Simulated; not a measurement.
`[CH3][In]([F])[Br]` + H₂Se → `[CH3][In]([F])[SeH]` + HBr  (ligand exchange at the In–Br bond)

Computed with an electronic-structure code on PBE0-D4/def2-TZVP structures; ΔE is electronic, products minus reactants. CBS: MP2 limit from def2 TZ/QZ plus the TZ coupled-cluster correction, frozen cores. DFT in def2-TZVPP. Elements past krypton have def2 core potentials. For Br, In, Se outer-core shells are correlated without core-valence functions, which leaves a few kJ/mol of doubt a bond. Scalar relativity is left out up to krypton. One conformer a species, not always the lowest.

```
              species  BHLYP energy (Eh)
 `[CH3][In]([F])[Br]`        -2904.04810
                 H₂Se        -2402.73508
`[CH3][In]([F])[SeH]`        -2732.02367
                  HBr        -2574.74867
```

(1) Work out ΔE.

Largest T1 diagnostic among the species: 0.013.

## Answers

(1) ΔE = (-2732.02367) + (-2574.74867) − (-2904.04810) − (-2402.73508) = 0.01084 Eh = +28.5 kJ/mol. CCSD(T)/CBS gives +22.0 kJ/mol.

At CCSD(T), def2-SVP lies +3.2 kJ/mol from the extrapolated value and def2-TZVPP −0.4 kJ/mol. In def2-TZVPP, CCSD(T) changes the Hartree–Fock value by −15.8 kJ/mol (the triples alone add −1.8 kJ/mol) and MP2 changes it by −17.6 kJ/mol. From BLYP to BHLYP (50 % exact exchange), in def2-TZVPP and without D4, ΔE moves by +5.6 kJ/mol.

Wall times of runs on species here (2 to 8 atoms): PBE0-D4/def2-TZVPP single point (4 runs), 0.5 to 3.3 s each; PBE0-D4/def2-TZVP vibrational analysis (4 runs), 3.5 s to 1.9 min each. They ran on 2 to 4 threads of AMD EPYC 7R13 or AMD EPYC 9R45 (where recorded). Some hosts were shared, and the program was a development build.
